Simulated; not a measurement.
A set of 12 reactions (redistribution), with CCSD(T)/CBS values in kJ/mol:

| reaction | ΔE |
| --- | --- |
| `C[CH](C)[Al]([Cl])[Cl]` + `C[CH](C)[Mg][NH2]` → `[NH2][Al]([Cl])[Cl]` + `C[CH](C)[Mg][CH](C)C` | -5.5 |
| `[BH2][GeH]([CH3])[SiH3]` + `C[SiH2]OP` → `[CH3][GeH]([SiH3])[PH2]` + `BO[SiH2]C` | -189.3 |
| `O=[C]([SeH])[InH][OH]` + `N[SiH2]N` → `[NH2][InH][OH]` + `N[SiH2]C(=O)[SeH]` | 37.2 |
| `C=C[CH2][AlH][F]` + `O=[CH][InH2]` → `O=[CH][AlH][F]` + `C=C[CH2][InH2]` | 2.4 |
| `C[SiH2]NBCl` + `[AlH2][GeH3]` → `[AlH2][BH]Cl` + `C[SiH2][NH][GeH3]` | 186.5 |
| `F[SiH2]C[SiH3]` + `BC(C)[SiH3]` → `BC([SiH3])[SiH2]F` + `CC[SiH3]` | -13.2 |
| `[SH][Zr]([SH])([SH])[Cl]` + `C[SiH](S)[SiH2][AlH2]` → `[SH][Zr]([SH])([SH])[SH]` + `C[SiH](Cl)[SiH2][AlH2]` | 45.2 |
| `C[O][Ga]([NH2])[OH]` + `[NH2][In]([Cl])[Br]` → `C[O][Ga]([NH2])[NH2]` + `[OH][In]([Cl])[Br]` | 9.9 |
| `NC[NH][InH2]` + `[SiH3][AsH2]` → `[AsH2][InH2]` + `NCN[SiH3]` | -39.7 |
| `[BH2][GeH]([CH3])[SiH3]` + `COCBCl` → `C[O][GeH]([CH3])[SiH3]` + `BCBCl` | -144.1 |
| `C=N[SiH](C)O` + `[CH3][GeH2][Br]` → `C=N[SiH](O)Br` + `[CH3][GeH2][CH3]` | 1.0 |
| `FCC#[C][GaH2]` + `[SiH3]O[SiH](S)Cl` → `S[SiH](Cl)[O][GaH2]` + `FCC#C[SiH3]` | 18.0 |

Gas-phase electronic energies from the program, PBE0-D4/def2-TZVP geometries. CBS: MP2 limit from def2 TZ/QZ plus the TZ coupled-cluster correction, frozen cores. This one scheme is used for every species. Functionals use def2-TZVPP. B3LYP here is the variant with VWN-RPA as its local correlation; programs differ in this. def2 core potentials past Kr. For As, Br, Ga, Ge, In, Mg, Se, Zr outer-core shells are correlated without core-valence functions, which leaves a few kJ/mol of doubt a bond. Scalar relativity is left out up to krypton. One conformer a species, not always the lowest. Close contacts that the SMILES don't draw, and that count in the energies: Al···S 2.52 Å in `C[SiH](S)[SiH2][AlH2]`; Al···Cl 2.52 Å in `C[SiH](Cl)[SiH2][AlH2]`; In···N 2.43 Å in `NC[NH][InH2]`.

Question: Give the mean, mean absolute and largest difference (level minus CCSD(T)/CBS, kJ/mol) for: PBE-D4, PBE0-D4, B3LYP-D4, ωB97M-V, B2PLYP, r2SCAN, PBE0, HF/def2-TZVPP, MP2/def2-TZVPP, CCSD(T)/def2-TZVPP, HF/def2-QZVPP, MP2/def2-QZVPP, SCS-MP2/def2-QZVPP, CCSD/CBS(def2). (An estimate is asked.)

Answer: the program gave:
| level | mean | mean absolute | largest |
| --- | --- | --- | --- |
| PBE-D4 | 3.4 | 6.3 | 20.8 |
| PBE0-D4 | 3.0 | 6.3 | 20.4 |
| B3LYP-D4 | 1.4 | 5.2 | -16.5 |
| ωB97M-V | 2.0 | 4.4 | 14.7 |
| B2PLYP | 0.5 | 4.7 | -14.4 |
| r2SCAN | 3.4 | 6.0 | 24.7 |
| PBE0 | 3.1 | 6.7 | 20.9 |
| HF/def2-TZVPP | -0.4 | 8.2 | -39.1 |
| MP2/def2-TZVPP | -1.0 | 3.5 | -9.9 |
| CCSD(T)/def2-TZVPP | 0.8 | 2.0 | 5.7 |
| HF/def2-QZVPP | -0.6 | 8.7 | -40.2 |
| MP2/def2-QZVPP | -1.5 | 3.1 | -10.8 |
| SCS-MP2/def2-QZVPP | -1.5 | 2.6 | -8.7 |
| CCSD/CBS(def2) | 0.0 | 1.2 | -6.3 |

The largest T1 diagnostic in the set is 0.019, for `[SH][Zr]([SH])([SH])[SH]` (customary mark 0.02).

CCSD(T)/CBS is a level of theory with its own doubt, and the functionals carry their triple-zeta basis error, so these figures describe this set and don't rank the functionals.

Wall-clock times of runs on species here (5 to 21 atoms): PBE-D4/def2-TZVPP single point (47 runs), 0.9 to 16 s each on 2 to 4 threads, plus one NVIDIA H100 GPU for 2 of the runs; B3LYP-D4/def2-TZVPP single point (47 runs), 1.6 to 23 s each on 2 to 4 threads, plus one NVIDIA H100 GPU for 2 of the runs; wB97M-V/def2-TZVPP single point (47 runs), 3.3 to 39 s each on 2 to 4 threads, plus one NVIDIA H100 GPU for 2 of the runs; CCSD(T)/def2-QZVPP single point (3 runs), 6 to 27 s each on one NVIDIA H100 GPU, with 2 threads; PBE0-D4/def2-TZVP relaxation (47 runs), 3.8 s to 9 min each on 2 to 4 threads, plus one NVIDIA H100 GPU for 4 of the runs; PBE0-D4/def2-TZVP vibrational analysis (39 runs), 31 s to 8.5 min each on 2 to 4 threads, plus one NVIDIA H100 GPU for 3 of the runs. They ran on various AMD EPYC, Arm Neoverse and Intel Xeon processors (where recorded). Some hosts and some GPUs were shared, so the times are rough. The program was a development build.
